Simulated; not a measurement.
Input (PBE0/def2-TZVPD):

Input:
```yaml
crystal:
  periodic: [false, false, false]
  atoms:
    - {symbol: Ge, position_ang: [0.00169602, -0.21390905, 0.00025442]}
    - {symbol: O, position_ang: [0.01459083, -1.84025593, 0.00218880]}
    - {symbol: O, position_ang: [0.80149569, 1.35440922, 0.01824736]}
    - {symbol: O, position_ang: [-0.82287059, 1.34148290, -0.02145385]}
basis:
  gaussian:
    orbitals: def2-TZVPD
hamiltonian:
  xc: {name: PBE0}
total_charge: 1
magnetization: {spin_polarized: true, initial_magnetization: 1}
```

Output:

```
Functional definition: PBE0
integrals: 0.09 GiB planned
978 factors; their error is unknown
mean field: 1.09 GiB planned
mean field evaluation 1: about -62615.5589 eV, gradient 6.9e1 eV
mean field evaluation 2: about -62451.4341 eV, gradient 1.5e2 eV
mean field evaluation 4: about -62630.6395 eV, gradient 1.8e1 eV
mean field evaluation 8: about -62632.2980 eV, gradient 4.1e-1 eV
mean field evaluation 16: about -62632.5463 eV, gradient 4.4e-3 eV
mean field evaluation 32: about -62625.4088 eV, gradient 3.7e1 eV
mean field evaluation 64: about -62632.5164 eV, gradient 1.4e-1 eV
mean field evaluation 96: about -62631.9517 eV, gradient 7.4e0 eV
mean field -62632.54631797 eV, -2301.7036233206 hartree, gradient 9.2e-6 eV, S^2 0.763041; 10 other end points of the search recorded, 0 dependent functions left out
reference -62632.54635319 eV, -2301.7036246149 hartree; 28, 27 occupied and 146, 147 virtual orbitals, 978 factors
Total energy: -62632.54635319 eV, -2301.7036246149 hartree
```

This state (charge 1, doublet) is run at the relaxed geometry of the species with charge 0 and multiplicity 1.
